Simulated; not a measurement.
Reaction (silylene loss): `C=N[SiH]([SiH3])Cl` → `C=N[SiH2]Cl` + `[SiH2]`

Computed with an electronic-structure code on PBE0-D4/def2-TZVP structures; ΔE is electronic, products minus reactants. CCSD(T)/CBS is the MP2 limit (def2-TZVPP, def2-QZVPP) plus CCSD(T) − MP2 in def2-TZVPP, frozen cores. This one scheme is used for every species. Functionals use def2-TZVPP. B3LYP here is the variant with VWN-RPA as its local correlation; programs differ in this. One conformer a species, not always the lowest.

`C=N[SiH]([SiH3])Cl`:

Cartesian coordinates in Å:
```
C -0.260 -2.212 0.701
N -0.021 -1.418 -0.244
Si -0.691 0.148 -0.516
Si 1.028 1.723 -0.340
Cl -2.159 0.642 0.869
H 0.264 -3.172 0.756
H -0.985 -2.009 1.502
H -1.347 0.119 -1.844
H 0.473 3.085 -0.555
H 1.615 1.639 1.024
H 2.083 1.456 -1.352
```

`C=N[SiH2]Cl`:

Cartesian coordinates in Å:
```
C -0.932 -0.949 0.762
N -0.603 -0.530 -0.376
Si 0.601 0.638 -0.767
Cl 1.572 1.390 0.895
H -0.469 -0.605 1.698
H -1.722 -1.701 0.863
H 1.613 -0.013 -1.624
H -0.060 1.769 -1.451
```

`[SiH2]`:

Cartesian coordinates in Å:
```
Si 0.224 -0.675 -0.010
H 0.608 0.564 0.791
H -0.832 0.111 -0.781
```

CCSD(T)/CBS gives +235.4 kJ/mol.

(1) Another level gave +222.2 kJ/mol. Which?
A. B3LYP-D4/def2-TZVPP
B. ωB97M-V/def2-TZVPP
C. CCSD/def2-TZVPP
D. ωB97X-V/def2-TZVPP

Largest T1 diagnostic among the species: 0.014.

Answers

(1) C. CCSD/def2-TZVPP 222.2, ωB97M-V 227.4, B3LYP-D4 234.7, ωB97X-V 246.7 kJ/mol.

From PBE to PBE0 (25 % exact exchange), in def2-TZVPP and without D4, ΔE moves by +4.8 kJ/mol. In def2-TZVPP, CCSD(T) changes the Hartree–Fock value by +21.9 kJ/mol (the triples alone add +6.0 kJ/mol) and MP2 changes it by +37.0 kJ/mol. The D4 term adds +15.1 kJ/mol with B3LYP and +8.4 kJ/mol with PBE0; it sums over pairs of atoms, weighted by their polarisabilities, and B3LYP, whose exchange is more repulsive, gets the larger term.

CCSD(T)/CBS has its own doubt, a few kJ/mol and more with outer-core shells, so smaller differences from it don't rank the levels.

Wall times of runs on species here (3 to 11 atoms): CCSD(T)/def2-QZVPP single point, 2.1 s on 2 threads; B3LYP-D4/def2-TZVPP single point (3 runs), 0.3 to 6 s each on 2 to 4 threads; wB97X-V/def2-TZVPP single point (3 runs), 0.7 to 9.5 s each on 2 to 4 threads; wB97M-V/def2-TZVPP single point (3 runs), 0.85 to 14 s each on 2 to 4 threads; PBE0-D4/def2-TZVP relaxation (3 runs), 1.3 to 38 s each on 2 to 4 threads; CCSD(T)/def2-TZVPP single point (3 runs), 0.35 s to 2.7 min each on 2 to 4 threads. The processor was Arm Neoverse V1 (where recorded). Some hosts were shared, and the program was a development build.
